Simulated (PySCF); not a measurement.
PySCF job for B(Cl)(OH)2(NH3) (BClH₅NO₂), SMILES N.OB(O)Cl (of its parts, which are bonded in the computed structure), neutral, multiplicity 1, B3LYP/def2-TZVP. Geometry: PBE0-D3(BJ)/def2-SVP. The values are those of a single conformer.

```python
import numpy as np
from pyscf import gto, scf, dft, lo
from pyscf.data import radii
from pyscf.prop.polarizability import rks as pol

mol = gto.M(
    atom='''
    B    -0.13894121   -0.39722500    0.03934886
    Cl   -0.05871381    1.50298709    0.24159865
    O     0.11165461   -1.04316577    1.26500234
    H     0.30789449   -0.39848428    1.94923680
    O    -1.21169298   -0.87567480   -0.72755963
    H    -1.97039516   -1.03105338   -0.15878227
    N     1.13763830   -0.66105069   -0.97407255
    H     1.30080119   -1.66686040   -1.04753264
    H     1.97860096   -0.19900472   -0.62935914
    H     0.91277841   -0.29117330   -1.89851800
    ''',
    basis='def2-TZVP',
    charge=0,
    spin=0,
    max_memory=1600,
    verbose=4,
)
mf = dft.RKS(mol, xc='b3lyp').density_fit(auxbasis='def2-universal-jkfit')
mf.grids.level = 3
mf.conv_tol = 1e-10
mf.max_cycle = 100
mf.kernel()
mf.analyze()

# [left out here: the lines that compute and print the populations, bond orders and multipoles]
```

Program output:

```
PySCF version 2.14.0

[INPUT] verbose = 4
[INPUT] num. atoms = 10
[INPUT] num. electrons = 50
[INPUT] charge = 0
[INPUT] spin (= nelec alpha-beta = 2S) = 0
[INPUT] symmetry False subgroup None
[INPUT] Mole.unit = angstrom
[INPUT] Symbol           X                Y                Z      unit          X                Y                Z       unit  Magmom
[INPUT]  1 B     -0.138941210000  -0.397225000000   0.039348860000 AA   -0.262560834316  -0.750646459830   0.074358568714 Bohr   0.0
[INPUT]  2 Cl    -0.058713810000   1.502987090000   0.241598650000 AA   -0.110953020630   2.840233968857   0.456555280565 Bohr   0.0
[INPUT]  3 O      0.111654610000  -1.043165770000   1.265002340000 AA    0.210996633445  -1.971297607821   2.390507969534 Bohr   0.0
[INPUT]  4 H      0.307894490000  -0.398484280000   1.949236800000 AA    0.581836261363  -0.753026154144   3.683523703924 Bohr   0.0
[INPUT]  5 O     -1.211692980000  -0.875674800000  -0.727559630000 AA   -2.289767879258  -1.654785546183  -1.374888439990 Bohr   0.0
[INPUT]  6 H     -1.970395160000  -1.031053380000  -0.158782270000 AA   -3.723507209569  -1.948408508007  -0.300055003737 Bohr   0.0
[INPUT]  7 N      1.137638300000  -0.661050690000  -0.974072550000 AA    2.149824815816  -1.249204758555  -1.840730344957 Bohr   0.0
[INPUT]  8 H      1.300801190000  -1.666860400000  -1.047532640000 AA    2.458157991608  -3.149909643883  -1.979549796143 Bohr   0.0
[INPUT]  9 H      1.978600960000  -0.199004720000  -0.629359140000 AA    3.739013924202  -0.376064418296  -1.189316408592 Bohr   0.0
[INPUT] 10 H      0.912778410000  -0.291173300000  -1.898518000000 AA    1.724901207316  -0.550237791786  -3.587679062557 Bohr   0.0

nuclear repulsion = 235.324724505
number of shells = 77
number of NR pGTOs = 287
number of NR cGTOs = 191
basis = def2-TZVP
ecp = {}


[settings echo left out]
init E= -693.941994721665
  HOMO = -0.360969967793997  LUMO = -0.0212329260621537  gap/eV = 9.24472
[...]
MO #133 energy= 2.9037703959912    occ= 0
MO #134 energy= 2.95860057399985   occ= 0
MO #135 energy= 2.99332482003648   occ= 0
MO #136 energy= 3.02126320337021   occ= 0
MO #137 energy= 3.08133077329187   occ= 0
MO #138 energy= 3.14828598220522   occ= 0
MO #139 energy= 3.21187569207673   occ= 0
MO #140 energy= 3.2743710340384    occ= 0
MO #141 energy= 3.38100994236506   occ= 0
MO #142 energy= 3.40960649389252   occ= 0
MO #143 energy= 3.50309592541868   occ= 0
MO #144 energy= 3.73188955336961   occ= 0
MO #145 energy= 3.78107759346937   occ= 0
MO #146 energy= 3.95055330760565   occ= 0
MO #147 energy= 4.04311938463413   occ= 0
MO #148 energy= 4.34379924805841   occ= 0
MO #149 energy= 4.34798447069571   occ= 0
MO #150 energy= 4.45114693740328   occ= 0
MO #151 energy= 4.46670374801895   occ= 0
MO #152 energy= 4.73081114145498   occ= 0
MO #153 energy= 4.74733792398117   occ= 0
MO #154 energy= 4.94284831228028   occ= 0
MO #155 energy= 4.94857412344962   occ= 0
MO #156 energy= 4.98491258962432   occ= 0
MO #157 energy= 5.22340394190413   occ= 0
MO #158 energy= 5.25665469972431   occ= 0
MO #159 energy= 5.27858440987969   occ= 0
MO #160 energy= 5.2894689493456    occ= 0
MO #161 energy= 5.34413704333619   occ= 0
MO #162 energy= 5.3844499559462    occ= 0
MO #163 energy= 5.43878358405869   occ= 0
MO #164 energy= 5.46170543777426   occ= 0
MO #165 energy= 5.53695531732649   occ= 0
MO #166 energy= 5.5885246708233    occ= 0
MO #167 energy= 5.65016978727667   occ= 0
MO #168 energy= 5.72763356839174   occ= 0
MO #169 energy= 5.77297825490223   occ= 0
MO #170 energy= 5.85131175456003   occ= 0
MO #171 energy= 5.92586243300953   occ= 0
MO #172 energy= 6.25174095885841   occ= 0
MO #173 energy= 6.3362882034763    occ= 0
MO #174 energy= 6.47453147355808   occ= 0
MO #175 energy= 6.4999206494398    occ= 0
MO #176 energy= 6.66952947574477   occ= 0
MO #177 energy= 6.70114709724665   occ= 0
MO #178 energy= 6.76954504877486   occ= 0
MO #179 energy= 6.83402776491221   occ= 0
MO #180 energy= 6.84711401785387   occ= 0
MO #181 energy= 6.91151638252341   occ= 0
MO #182 energy= 7.11236565108609   occ= 0
MO #183 energy= 7.22877165592689   occ= 0
MO #184 energy= 10.8108574859152   occ= 0
MO #185 energy= 10.8141965849241   occ= 0
MO #186 energy= 11.3444847669992   occ= 0
MO #187 energy= 15.2898390463133   occ= 0
MO #188 energy= 25.0773590099555   occ= 0
MO #189 energy= 31.7337322634048   occ= 0
MO #190 energy= 43.5278566118037   occ= 0
MO #191 energy= 43.5777123275894   occ= 0
 ** Mulliken pop on meta-lowdin orthogonal AOs  **
 ** Mulliken pop  **
pop of  0 B 1s            1.99964
pop of  0 B 2s            0.66147
pop of  0 B 3s            0.00668
pop of  0 B 4s            0.00047
pop of  0 B 5s            0.00098
pop of  0 B 2px           0.61310
pop of  0 B 2py           0.64041
pop of  0 B 2pz           0.61073
pop of  0 B 3px           0.01009
pop of  0 B 3py           0.01542
pop of  0 B 3pz           0.01343
pop of  0 B 4px           0.00137
pop of  0 B 4py           0.00112
pop of  0 B 4pz           0.00172
pop of  0 B 3dxy          0.00368
pop of  0 B 3dyz          0.00337
pop of  0 B 3dz^2         0.00291
pop of  0 B 3dxz          0.00582
pop of  0 B 3dx2-y2       0.00446
pop of  0 B 4dxy          0.00023
pop of  0 B 4dyz          0.00053
pop of  0 B 4dz^2         0.00053
pop of  0 B 4dxz          0.00035
pop of  0 B 4dx2-y2       0.00046
pop of  0 B 4f-3          0.00061
pop of  0 B 4f-2          0.00022
pop of  0 B 4f-1          0.00043
pop of  0 B 4f+0          0.00032
pop of  0 B 4f+1          0.00047
pop of  0 B 4f+2          0.00050
pop of  0 B 4f+3          0.00028
pop of  1 Cl 1s           1.99999
pop of  1 Cl 2s           1.99969
pop of  1 Cl 3s           1.86717
pop of  1 Cl 4s           0.00255
pop of  1 Cl 5s           0.00020
pop of  1 Cl 2px          1.99992
pop of  1 Cl 2py          1.99990
pop of  1 Cl 2pz          1.99992
pop of  1 Cl 3px          1.94968
pop of  1 Cl 3py          1.55651
pop of  1 Cl 3pz          1.94468
pop of  1 Cl 4px          0.00214
pop of  1 Cl 4py          0.00145
pop of  1 Cl 4pz          0.00179
pop of  1 Cl 5px          0.00011
pop of  1 Cl 5py          0.00029
pop of  1 Cl 5pz          0.00010
pop of  1 Cl 6px          0.00022
pop of  1 Cl 6py          0.00004
pop of  1 Cl 6pz          0.00020
pop of  1 Cl 3dxy         0.00146
pop of  1 Cl 3dyz         0.00196
pop of  1 Cl 3dz^2        0.00182
pop of  1 Cl 3dxz         0.00037
pop of  1 Cl 3dx2-y2      0.00568
pop of  1 Cl 4dxy         0.00023
pop of  1 Cl 4dyz         0.00021
pop of  1 Cl 4dz^2        0.00005
pop of  1 Cl 4dxz         0.00010
pop of  1 Cl 4dx2-y2      0.00010
pop of  1 Cl 4f-3         0.00032
pop of  1 Cl 4f-2         0.00004
pop of  1 Cl 4f-1         0.00018
pop of  1 Cl 4f+0         0.00005
pop of  1 Cl 4f+1         0.00001
pop of  1 Cl 4f+2         0.00010
pop of  1 Cl 4f+3         0.00010
pop of  2 O 1s            1.99994
pop of  2 O 2s            1.58927
pop of  2 O 3s            0.00375
pop of  2 O 4s            0.00117
pop of  2 O 5s            0.00005
pop of  2 O 2px           1.84457
pop of  2 O 2py           1.70490
pop of  2 O 2pz           1.44169
pop of  2 O 3px           0.00641
pop of  2 O 3py           0.00367
pop of  2 O 3pz           0.00471
pop of  2 O 4px           0.00012
pop of  2 O 4py           0.00048
pop of  2 O 4pz           0.00017
pop of  2 O 3dxy          0.00200
pop of  2 O 3dyz          0.00376
pop of  2 O 3dz^2         0.00106
pop of  2 O 3dxz          0.00053
pop of  2 O 3dx2-y2       0.00298
pop of  2 O 4dxy          0.00012
pop of  2 O 4dyz          0.00015
pop of  2 O 4dz^2         0.00017
pop of  2 O 4dxz          0.00009
pop of  2 O 4dx2-y2       0.00026
pop of  2 O 4f-3          0.00006
pop of  2 O 4f-2          0.00014
pop of  2 O 4f-1          0.00050
pop of  2 O 4f+0          0.00018
pop of  2 O 4f+1          0.00015
pop of  2 O 4f+2          0.00012
pop of  2 O 4f+3          0.00004
pop of  3 H 1s            0.63630
pop of  3 H 2s            0.00776
pop of  3 H 3s            0.00613
pop of  3 H 2px           0.00187
pop of  3 H 2py           0.00107
pop of  3 H 2pz           0.00078
pop of  4 O 1s            1.99994
pop of  4 O 2s            1.58779
pop of  4 O 3s            0.00416
pop of  4 O 4s            0.00122
pop of  4 O 5s            0.00005
pop of  4 O 2px           1.43900
pop of  4 O 2py           1.82099
pop of  4 O 2pz           1.72765
pop of  4 O 3px           0.00434
pop of  4 O 3py           0.00626
pop of  4 O 3pz           0.00390
pop of  4 O 4px           0.00020
pop of  4 O 4py           0.00015
pop of  4 O 4pz           0.00056
pop of  4 O 3dxy          0.00074
pop of  4 O 3dyz          0.00196
pop of  4 O 3dz^2         0.00199
pop of  4 O 3dxz          0.00376
pop of  4 O 3dx2-y2       0.00140
pop of  4 O 4dxy          0.00012
pop of  4 O 4dyz          0.00013
pop of  4 O 4dz^2         0.00016
pop of  4 O 4dxz          0.00014
pop of  4 O 4dx2-y2       0.00019
pop of  4 O 4f-3          0.00021
pop of  4 O 4f-2          0.00022
pop of  4 O 4f-1          0.00001
pop of  4 O 4f+0          0.00011
pop of  4 O 4f+1          0.00002
pop of  4 O 4f+2          0.00045
pop of  4 O 4f+3          0.00020
pop of  5 H 1s            0.63579
pop of  5 H 2s            0.00763
pop of  5 H 3s            0.00604
pop of  5 H 2px           0.00072
pop of  5 H 2py           0.00165
pop of  5 H 2pz           0.00105
pop of  6 N 1s            1.99991
pop of  6 N 2s            1.29950
pop of  6 N 3s            0.00146
pop of  6 N 4s            0.00208
pop of  6 N 5s            0.00011
pop of  6 N 2px           1.38352
pop of  6 N 2py           1.28215
pop of  6 N 2pz           1.35394
pop of  6 N 3px           0.00251
pop of  6 N 3py           0.00257
pop of  6 N 3pz           0.00230
pop of  6 N 4px           0.00070
pop of  6 N 4py           0.00088
pop of  6 N 4pz           0.00078
pop of  6 N 3dxy          0.00112
pop of  6 N 3dyz          0.00082
pop of  6 N 3dz^2         0.00211
pop of  6 N 3dxz          0.00052
pop of  6 N 3dx2-y2       0.00166
pop of  6 N 4dxy          0.00008
pop of  6 N 4dyz          0.00007
pop of  6 N 4dz^2         0.00019
pop of  6 N 4dxz          0.00006
pop of  6 N 4dx2-y2       0.00011
pop of  6 N 4f-3          0.00061
pop of  6 N 4f-2          0.00014
pop of  6 N 4f-1          0.00044
pop of  6 N 4f+0          0.00029
pop of  6 N 4f+1          0.00025
pop of  6 N 4f+2          0.00024
pop of  6 N 4f+3          0.00007
pop of  7 H 1s            0.72037
pop of  7 H 2s            0.00635
pop of  7 H 3s            0.00470
pop of  7 H 2px           0.00026
pop of  7 H 2py           0.00078
pop of  7 H 2pz           0.00022
pop of  8 H 1s            0.71869
pop of  8 H 2s            0.00655
pop of  8 H 3s            0.00477
pop of  8 H 2px           0.00054
pop of  8 H 2py           0.00034
pop of  8 H 2pz           0.00038
pop of  9 H 1s            0.71321
pop of  9 H 2s            0.00633
pop of  9 H 3s            0.00481
pop of  9 H 2px           0.00046
pop of  9 H 2py           0.00022
pop of  9 H 2pz           0.00063
 [note: PySCF takes these on meta-Lowdin orbitals]
 ** Mulliken atomic charges  **
charge of    0B =      0.39819
charge of    1Cl =     -0.33932
charge of    2O =     -0.61323
charge of    3H =      0.34608
charge of    4O =     -0.60804
charge of    5H =      0.34711
charge of    6N =     -0.34118
charge of    7H =      0.26733
charge of    8H =      0.26872
charge of    9H =      0.27434
Dipole moment(X, Y, Z, Debye):  3.25280, -1.92331, -1.77811
Mulliken charges [ 0.2747 -0.3611 -0.4892  0.3176 -0.4914  0.3211 -0.4108  0.2774  0.2763
  0.2853] spin [0. 0. 0. 0. 0. 0. 0. 0. 0. 0.]
lowdin charges [-1.5668  0.264   0.092   0.1908  0.1017  0.2007  0.1246  0.1988  0.193
  0.2013] spin [0. 0. 0. 0. 0. 0. 0. 0. 0. 0.]
meta_lowdin charges [ 0.3982 -0.3393 -0.6132  0.3461 -0.608   0.3471 -0.3412  0.2673  0.2687
  0.2743] spin [0. 0. 0. 0. 0. 0. 0. 0. 0. 0.]
IAO charges [ 0.4609 -0.3365 -0.6533  0.365  -0.6464  0.3662 -0.4739  0.3031  0.3046
  0.3102] spin [0. 0. 0. 0. 0. 0. 0. 0. 0. 0.]
bond order B1-Cl2: Mayer 1.010, Wiberg (Lowdin) 1.704
bond order B1-O3: Mayer 1.247, Wiberg (Lowdin) 1.855
bond order B1-H4: Mayer 0.023, Wiberg (Lowdin) 0.144
bond order O3-H4: Mayer 0.876, Wiberg (Lowdin) 0.966
bond order B1-O5: Mayer 1.221, Wiberg (Lowdin) 1.865
bond order B1-H6: Mayer 0.020, Wiberg (Lowdin) 0.143
bond order O5-H6: Mayer 0.891, Wiberg (Lowdin) 0.961
bond order B1-N7: Mayer 0.616, Wiberg (Lowdin) 1.034
bond order N7-H8: Mayer 0.906, Wiberg (Lowdin) 0.899
bond order N7-H9: Mayer 0.911, Wiberg (Lowdin) 0.906
bond order N7-H10: Mayer 0.908, Wiberg (Lowdin) 0.899
dipole / D [ 3.2528 -1.9233 -1.7781] traceless quadrupole (Buckingham) / D A [[  7.8213  -2.207   -7.8872]
 [ -2.207  -10.2543   3.9027]
 [ -7.8872   3.9027   2.433 ]]
ESP charges [ 0.7175 -0.4086 -0.7172  0.3831 -0.709   0.4044 -0.8478  0.4155  0.3625
  0.3994]
Isotropic polarizability 45.4814767246
Polarizability anisotropy 6.84640855389
```

Self-consistency was reached.

Cost: around 80 core-seconds (rough).
